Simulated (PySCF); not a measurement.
C5H4O3.
Atom-mapped SMILES: `[O:1]=[C:2]([OH:3])[c:4]1[cH:5][cH:6][cH:7][o:8]1` (hydrogens: H9 on O3; H10 on C5; H11 on C6; H12 on C7)

The same species was optimised twice, with GFN2-xTB and with PBE0-D3(BJ)/def2-SVP (PySCF), and the same property calculations (PySCF, gas phase) were run on both structures.

```tsv
coordinate	GFN2-xTB	PBE0-D3(BJ)/def2-SVP	change
C5–C6 (Å)	1.407	1.422	+0.015
C7–O8 (Å)	1.331	1.339	+0.008
C4–C5 (Å)	1.376	1.370	-0.006
C2–C4 (Å)	1.460	1.464	+0.004
C2–O3 (Å)	1.340	1.337	-0.003
C4–O8 (Å)	1.350	1.352	+0.002
C6–C7 (Å)	1.367	1.368	+0.001
O1=C2 (Å)	1.207	1.206	-0.001
O1–C2–C4 (°)	124.2	123.3	-0.9
O1–C2–O3 (°)	122.9	123.6	+0.7
C2–C4–O8 (°)	120.9	120.3	-0.6
C2–C4–C5 (°)	129.2	129.6	+0.4
C6–C7–O8 (°)	111.2	110.9	-0.3
C5–C4–O8 (°)	110.0	110.2	+0.2
O3–C2–C4 (°)	112.9	113.1	+0.2
C4–O8–C7 (°)	107.1	107.3	+0.2
O1–C2–C4–C5 (°)	0	1	+1
```

Rotational constants: A = 5304, B = 1646, C = 1256 MHz (GFN2-xTB) against A = 5292, B = 1643, C = 1254 MHz (PBE0-D3(BJ)/def2-SVP). Point groups within 0.08 Å: Cs and Cs.

On the GFN2-xTB structure: HOMO (eV) -7.22 [PBE0/pcSseg-1]; LUMO (eV) -1.34 [PBE0/pcSseg-1]; dipole (D) 2.13 [PBE0/pcSseg-1]; GIAO shielding of O1 (ppm) -65.4 [PBE0/pcSseg-1]; GIAO shielding of C2 (ppm) 24.2 [PBE0/pcSseg-1]; GIAO shielding of O3 (ppm) 135.7 [PBE0/pcSseg-1]; GIAO shielding of C4 (ppm) 36.9 [PBE0/pcSseg-1]; GIAO shielding of C5 (ppm) 57.3 [PBE0/pcSseg-1]; GIAO shielding of C6 (ppm) 67.8 [PBE0/pcSseg-1]; GIAO shielding of C7 (ppm) 35.6 [PBE0/pcSseg-1]; GIAO shielding of O8 (ppm) 28.0 [PBE0/pcSseg-1].

Problem. What do these properties become on the PBE0-D3(BJ)/def2-SVP structure?

Solution. 
| property | level | on GFN2-xTB | on PBE0-D3(BJ)/def2-SVP | change |
| --- | --- | --- | --- | --- |
| HOMO (eV) | PBE0/pcSseg-1 | -7.22 | -7.24 | -0.02 |
| LUMO (eV) | PBE0/pcSseg-1 | -1.34 | -1.32 | +0.02 |
| dipole (D) | PBE0/pcSseg-1 | 2.13 | 2.06 | -0.07 |
| energy, GFN2-xTB geometry as zero (kcal/mol) | PBE0/pcSseg-1 | 0.0 | -0.6 | -0.6 |
| GIAO shielding of O1 (ppm) | PBE0/pcSseg-1 | -65.4 | -64.1 | +1.3 |
| GIAO shielding of C2 (ppm) | PBE0/pcSseg-1 | 24.2 | 23.5 | -0.7 |
| GIAO shielding of O3 (ppm) | PBE0/pcSseg-1 | 135.7 | 133.2 | -2.5 |
| GIAO shielding of C4 (ppm) | PBE0/pcSseg-1 | 36.9 | 36.6 | -0.3 |
| GIAO shielding of C5 (ppm) | PBE0/pcSseg-1 | 57.3 | 57.2 | -0.1 |
| GIAO shielding of C6 (ppm) | PBE0/pcSseg-1 | 67.8 | 66.7 | -1.1 |
| GIAO shielding of C7 (ppm) | PBE0/pcSseg-1 | 35.6 | 34.3 | -1.3 |
| GIAO shielding of O8 (ppm) | PBE0/pcSseg-1 | 28.0 | 26.2 | -1.8 |

The heavy atoms differ by 0.008 Å rms after alignment. Among bonds between heavy atoms C5–C6 changes most (+0.015 Å). Changes are differences of the printed values. Neither structure is proved a minimum here.

Conformer computed: `[O:1]=[C:2]([OH:3])[c:4]1[cH:5][cH:6][cH:7][o:8]1`: O1–C2–C4–C5 1°, H–O3–C2–O1 0°.

Wall times with 12 atoms in the input: PBE0/pcSseg-1 NMR shielding (2 runs), 12 to 26 s each; PBE0-D3(BJ)/def2-SVP geometry optimisation, 46 s. They ran on one thread (processor not recorded). Each time covers all that its run computed.
